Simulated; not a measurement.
The numbers below are computed, except where a source is named.
Ra IV, 85 electrons, occupied as [Hg] 6p5. Level of theory: scalar-relativistic Kohn-Sham, BP86, spin-unpolarised, spherical densities, finite nucleus; Fermi nuclear charge, rms radius 5.7211 fm (a radial shooting solver on a logarithmic mesh with Libxc functionals). Some entries of the table are withheld. Estimate them.

orbital  occ.  eigenvalue (hartree)  <r^2> (bohr^2)  <1/r> (bohr^-1)
1s          2             -3827.671             (1)            113.5
2s          2                   (2)        0.004453            26.72
2p          6                   (3)        0.003895              (4)
3s          2             -175.3957         0.02853            9.882
3p          6             -144.3707         0.03012            8.774
3d         10             -115.5039         0.02502            8.181
4s          2             -43.71619          0.1334            4.293
4p          6             -33.55898          0.1543            3.816
4d         10             -22.68197             (5)            3.443
4f         14             -10.92874             (6)            3.087
5s          2              -9.80713          0.5981            1.892
5p          6              -6.77126          0.7641            1.635
5d         10              -3.44283           1.123            1.325
6s          2              -2.14906           3.019           0.7926
6p          5              -1.43969           4.435           0.6426

Answer. 
(1) 1s <r^2> (bohr^2): 0.0002963
(2) 2s eigenvalue (hartree): -704.2630
(3) 2p eigenvalue (hartree): -593.8969
(4) 2p <1/r> (bohr^-1): 22.83
(5) 4d <r^2> (bohr^2): 0.1700
(6) 4f <r^2> (bohr^2): 0.1771

Time and hardware: the calculation behind this took 0.15 s (wall time) on one thread (processor not recorded).
